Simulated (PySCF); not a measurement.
# Electric field gradients and quadrupole coupling constants

Compound: (HCd-mu-OMe)2, C2H8Cd2O2 (singlet state).
Z-matrix (Å and degrees, PBE0-D3(BJ)/def2-SVP geometry), rows numbered from 1:
```
Cd
H   1  1.6673
O   1  2.1534  2  143.01
C   3  1.3944  1  127.24  2     2.21
Cd  3  2.1573  1  103.90  2  -178.63
H   5  1.6667  3  140.99  1   179.38
O   5  2.1518  3   76.14  1    -1.14
C   7  1.3943  1  127.53  2     5.50
H   4  1.1060  3  111.66  1   176.57
H   4  1.1079  3  112.19  1   -63.63
H   4  1.1077  3  112.17  1    56.85
H   8  1.1085  7  112.44  1    73.37
H   8  1.1069  7  111.84  1   -47.01
H   8  1.1062  7  111.73  1  -166.51
```

Field gradients from the PBE0/pcSseg-1 (def2-TZVP on Cd) density (PySCF, non-relativistic but for the core potentials past Kr), principal values in atomic units, ordered |Vxx| ≤ |Vyy| ≤ |Vzz|:

```json
{"atom": "O3", "Vxx": "-0.3031", "Vyy": "-1.3556", "Vzz": "1.6588"}
{"atom": "O7", "Vxx": "-0.3051", "Vyy": "-1.3524", "Vzz": "1.6574"}
```

Find the asymmetry η = (Vxx − Vyy)/Vzz and the couplings χ = eQV/h (234.96 MHz × Q in barn × V in au), with Q(17O) = −0.0256 b.

| atom | environment | nucleus | η | χzz (MHz) | χxx (MHz) | χyy (MHz) |
| --- | --- | --- | --- | --- | --- | --- |
| O3 | oxygen bonded to C and 2 Cd | 17O | 0.63 | -9.98 | 1.82 | 8.15 |
| O7 | oxygen bonded to C and 2 Cd | 17O | 0.63 | -9.97 | 1.83 | 8.13 |

What is Vzz at O7 in SI units (1 au = 9.71736 × 10²¹ V/m²)?

1.6574 au = 16.106 × 10²¹ V/m².

Were the hydrogens deuterons (Q(2H) = 0.00286 b), χzz would run from 74 kHz (H2 and H6) to 186 kHz (H9, H14 and H13).

Geometry: PBE0-D3(BJ)/def2-SVP; no solvent, vibrations or thermal averaging. Atoms past krypton carry effective core potentials; spin–orbit coupling is left out. The small basis limits the accuracy of the gradients.

Timing: the PBE0/pcSseg-1 Cd:def2-TZVP NMR shielding run behind this (14 atoms in its input) needed 43 s of wall time on one thread of Arm Neoverse V1, with a peak memory of 1 GiB. The host was shared with other jobs.
